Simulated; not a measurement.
Values are calculated unless marked as measured or tabulated.
Ga, configuration [Ar] 3d8 4s2 4p1 4d2 (not the ground configuration).

Code: a radial shooting solver on a logarithmic mesh with Libxc functionals. Model: Dirac Kohn-Sham, PBEsol, spin-unpolarised, spherical densities, finite nucleus; open shells fill j = l - 1/2 first; Fermi nuclear charge, rms radius 3.9973 fm.

Energy parts (hartree):
total: -1940.16919
kinetic: 1978.73045
electron-nucleus: -4654.84806
Hartree: 808.72807
exchange-correlation: -72.77966

Orbitals (lengths in bohr, moments of r in powers of bohr; r(max) is where P^2 peaks):
orbital  occ.  eigenvalue (hartree)      <r>       <r^4>   <1/r>   r(max)  small-component weight
1s1/2       2             -376.6357  0.04863  0.00002605   31.28  0.03180                1.25e-02
2s1/2       2             -47.52690   0.2178    0.005444   6.879   0.1826                2.41e-03
2p1/2       2             -42.21530   0.1884    0.003851   6.840   0.1445                2.40e-03
2p3/2       4             -41.20112   0.1919    0.004095   6.665   0.1474                2.35e-03
3s1/2       2              -6.48669   0.6430      0.3632   2.223   0.5618                5.61e-04
3p1/2       2              -4.76024   0.6575      0.4418   2.104   0.5570                5.15e-04
3p3/2       4              -4.62107   0.6674      0.4686   2.062   0.5650                5.03e-04
3d3/2       4              -1.70648   0.7241      0.9815   1.776   0.5164                3.91e-04
3d5/2       4              -1.68688   0.7282       1.004   1.766   0.5190                3.87e-04
4s1/2       2              -0.74414    1.934       28.79  0.6839    1.667                8.31e-05
4p1/2       1              -0.40540    2.319       65.37  0.5652    1.930                5.89e-05
4p3/2       0              -0.39427    2.352       69.22  0.5563    1.957                5.74e-05
4d3/2       2              -0.03971    5.404        2581  0.2453    3.963                1.23e-05
4d5/2       0              -0.03940    5.428        2622  0.2441    3.989                1.22e-05

The highest occupied level is 4d3/2 at -1.081 eV. The configuration is held as typed, so some empty levels lie below it. Summed over all electrons, <r^2> = 96.00 bohr^2, which gives a Langevin (diamagnetic) susceptibility term of -76 x 10^-6 cm^3/mol. The electron density at the nucleus is 2.822e+04 e/bohr^3.

Cost: the run behind this took 0.16 s of wall time on one thread (processor not recorded).
